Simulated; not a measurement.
Ionisation ladder of fermium, from Fm I to Fm XI. Each ion is in the ground configuration listed by NIST, and IE = E(next ion) - E(this ion). Method: scalar-relativistic Kohn-Sham, PBEsol, spin-unpolarised, spherical densities, point nucleus; computed with a radial shooting solver on a logarithmic mesh with Libxc functionals.

species	configuration	E (hartree)	IE, Delta-SCF (eV)	-e(HOMO) (eV)	HOMO	<r> HOMO (bohr)	IE, NIST (eV)	kind	error (eV)
Fm I	[Rn] 5f12 7s2	-34725.5826	6.755	4.076	7s	3.83	6.5	semi-emp.	+0.255
Fm II	[Rn] 5f12 7s1	-34725.3344	12.538	9.558	7s	3.47	12.4	semi-emp.	+0.138
Fm III	[Rn] 5f12	-34724.8736	27.193	19.708	5f	1.11	23.2	semi-emp.	+3.993
Fm IV	[Rn] 5f11	-34723.8743	43.153	34.870	5f	1.06	39.3	semi-emp.	+3.853
Fm V	[Rn] 5f10	-34722.2884	60.501	51.565	5f	1.02	55	theory	+5.501
Fm VI	[Rn] 5f9	-34720.0651	79.038	69.535	5f	0.992	74	theory	+5.038
Fm VII	[Rn] 5f8	-34717.1605	98.634	88.623	5f	0.965	93	theory	+5.634
Fm VIII	[Rn] 5f7	-34713.5357	119.19	108.72	5f	0.941	120	theory	-0.8
Fm IX	[Rn] 5f6	-34709.1555	140.64	129.74	5f	0.919	136	theory	+4.6
Fm X	[Rn] 5f5	-34703.9870	162.92	151.62	5f	0.900	162	theory	+0.9
Fm XI	[Rn] 5f4	-34697.9999	169.44	170.42	6p	1.30	185	theory	-15.6

Reference values: NIST Atomic Spectra Database (exp. = measured, semi-emp. = semi-empirical, theory = theoretical value adopted there). The ionisation energy per charge of the ion left behind rises most, in proportion, at Fm III ([Rn] 5f12), from 6.269 to 9.064 eV. Against the entries that are not theoretical the mean signed error is +8.0 % and the largest +17.2 %. Spin polarisation and multiplet splitting are left out, so open shells lie too high by an amount that depends on their filling. Spin-orbit splitting is averaged out at the scalar-relativistic level.

Beside tabulated values, note that spin-unpolarised runs miss the spin-polarisation part of the exchange energy of open shells, and scalar-relativistic runs lack spin-orbit coupling.

Cost: 12 timed runs behind this took 0.14 to 2.7 s of wall time each (median 0.15 s), on one thread (processor not recorded).
